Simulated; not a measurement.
Reactions of C$_{2}$H$_{2}$FNSe, SMILES `FC1N=C[Se]1`.

Isolated molecules relaxed with PBE0-D4/def2-TZVP; ΔE leaves out vibrations. CBS: MP2 limit from def2 TZ/QZ plus the TZ coupled-cluster correction, frozen cores. This one scheme is used for every species, atoms too. Functionals use def2-TZVPP. Open shells (•) are unrestricted, without spin–orbit coupling. Spin–orbit coupling would lower the free atoms: a little for C, F; clearly for Se. Bonds to Se are less sure, by a few kJ/mol each and by 10 to 20 or more in all where they break to atoms, as the def2 sets lack core-valence functions. Scalar relativity is left out up to krypton. Each species was taken in one conformer, which may not be the lowest.

| reaction | ωB97X-V (eV) | CCSD(T)/CBS(def2) (eV) |
| --- | --- | --- |
| `FC1N=C[Se]1` → `N=C=C(F)[SeH]` | 0.66 | 0.71 |
| `FC1N=C[Se]1` + H₂ → `C1=NC[Se]1` + H–F | -0.89 | -1.05 |
| `FC1N=C[Se]1` → 2 C• + F• + 2 H• + N• + Se• | 27.94 | 27.79 |
| `FC1N=C[Se]1` → `FC1([SeH])C=N1` | 0.83 | 0.96 |

Largest T1 diagnostic: 0.013, for `FC1N=C[Se]1`.

Wall times of runs on species here (2 to 7 atoms): PBE0-D4/def2-TZVPP single point (6 runs), 0.05 to 2.6 s each; CCSD(T)/def2-TZVPP single point (6 runs), 0.1 to 96 s each. They ran on 2 to 4 threads of various Arm Neoverse and Intel Xeon processors (where recorded). Some hosts were shared, so the times are rough. The program was a development build.
